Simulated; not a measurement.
Task: The mean radii <r> (bohr) of the occupied orbitals of an atom or ion are listed with their occupations. All-electron calculation, Dirac Kohn-Sham, PBE, spin-unpolarised, spherical densities, finite nucleus; Fermi nuclear charge, rms radius of each element as measured or else 0.836 A^(1/3) + 0.57 fm. Program: a radial shooting solver on a logarithmic mesh with Libxc functionals.

orbital  occ.      <r>
1s1/2       2  0.01125
2s1/2       2  0.04625
2p1/2       2  0.03662
2p3/2       4  0.04863
3s1/2       2   0.1214
3p1/2       2   0.1130
3p3/2       4   0.1344
3d3/2       4   0.1151
3d5/2       6   0.1211
4s1/2       2   0.2612
4p1/2       2   0.2575
4p3/2       4   0.2977
4d3/2       4   0.2903
4d5/2       6   0.3016
4f5/2       6   0.2826
4f7/2       8   0.2879
5s1/2       2   0.5261
5p1/2       2   0.5391
5p3/2       4   0.6223
5d3/2       4   0.6732
5d5/2       6   0.7008
6s1/2       2    1.144
6p1/2       2    1.259
6p3/2       4    1.531
5f5/2       6   0.9277
5f7/2       8   0.9574
7s1/2       2    3.036
6d3/2     0.4    2.353
6d5/2     0.6    2.530

Name the element and its charge. Open shells, if any, are shared by 2j + 1.

Result: Z = 104, rutherfordium, charge +1: Rf+ in [Rn] 5f14 6d1 7s2. The 1s radius gives Z: for a bare nucleus <r> = (2 gamma + 1)/(2Z) with gamma = sqrt(1 - (Z/c)^2), 0.01107 bohr for Z = 104, and screening makes it slightly larger (0.01125 here). The occupations add up to 103, and the charge is Z minus that.

Run time: the run behind this took 0.24 s (wall time) on one thread (processor not recorded).
